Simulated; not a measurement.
The numbers below are computed, except where a source is named.
Species: Ds. Configuration: [Rn] 5f14 6d9.25 7s0.75 (fractional occupations, a model configuration).

Code: a radial shooting solver on a logarithmic mesh with Libxc functionals. Model: scalar-relativistic Kohn-Sham, r2SCAN, spin-polarised, spherical densities, finite nucleus; open shells are filled with parallel spins first (spin-orbit coupling, left out, can overturn this in heavy ions); meta-GGA in the generalised Kohn-Sham scheme; Fermi nuclear charge, rms radius 6.05 fm (estimated from 0.836 A^(1/3) + 0.57 fm).

Energy parts (eV):
| part | energy |
|---|---|
| total | -1215805.17 |
| kinetic | 1584233.61 |
| electron-nucleus | -3218250.75 |
| Hartree | 436140.31 |
| exchange-correlation | -17928.34 |

Orbitals (lengths in bohr, moments of r in powers of bohr; r(90%) holds 90 % of the orbital's charge):
orbital  occ.  eigenvalue (eV)       <r^4>  r(90%)
1s up       1        -183101.2   6.992e-08  0.0193
1s down     1        -183101.2   6.992e-08  0.0193
2s up       1        -36979.41   8.616e-06  0.0674
2s down     1        -36979.37   8.616e-06  0.0674
2p up       3        -28144.24  0.00001010  0.0700
2p down     3        -28144.21  0.00001010  0.0700
3s up       1        -9873.278   0.0003056   0.164
3s down     1        -9873.266   0.0003056   0.164
3p up       3        -7504.346   0.0004421   0.180
3p down     3        -7504.333   0.0004421   0.180
3d up       5        -6004.791   0.0003559   0.171
3d down     5        -6004.767   0.0003559   0.171
4s up       1        -2793.529    0.005723   0.339
4s down     1        -2793.495    0.005723   0.339
4p up       3        -2024.991    0.009099   0.381
4p down     3        -2024.963    0.009099   0.381
4d up       5        -1451.573     0.01111   0.402
4d down     5        -1451.538     0.01111   0.402
4f up       7        -911.7776     0.01029   0.396
4f down     7        -911.7428     0.01029   0.396
5s up       1        -705.9530     0.08552   0.663
5s down     1        -705.8751     0.08553   0.663
5p up       3        -453.7416      0.1533   0.767
5p down     3        -453.6731      0.1533   0.767
5d up       5        -246.6681      0.2677   0.885
5d down     5        -246.5967      0.2676   0.884
5f up       7         -56.1309      0.7591    1.14
5f down     7         -56.0174      0.7531    1.14
6s up       1        -119.3572       1.624    1.38
6s down     1        -119.1741       1.612    1.38
6p up       3         -53.7574       4.383    1.77
6p down     3         -53.3332       4.272    1.76
6d up       5          -6.0162       38.77    3.02
6d down  4.25          -5.0926       40.43    3.03
7s up    0.75          -8.5422       96.16    3.86
7s down     0          -7.2071       109.6    3.98

The highest occupied level is 6d down at -5.093 eV. The configuration is held as typed, so some empty levels lie below it. The electron density at the nucleus is 3.361e+07 e/bohr^3 (large components only). The density falls to 0.001 e/bohr^3 at r = 4.40 bohr. Spin moment in Bohr magnetons: 1.5. The spin density at the nucleus is 966.0 e/bohr^3 (1s 4.1, 2s -1.2, 3s 2.2, 4s 3.3, 5s 1.3, 6s -24.7, 7s 981.1). Summed over all electrons, <r^2> = 78.55 bohr^2, which gives a Langevin (diamagnetic) susceptibility term of -62.2 x 10^-6 cm^3/mol.

Timing: the run behind this took 0.43 s (wall time) on one thread (processor not recorded).
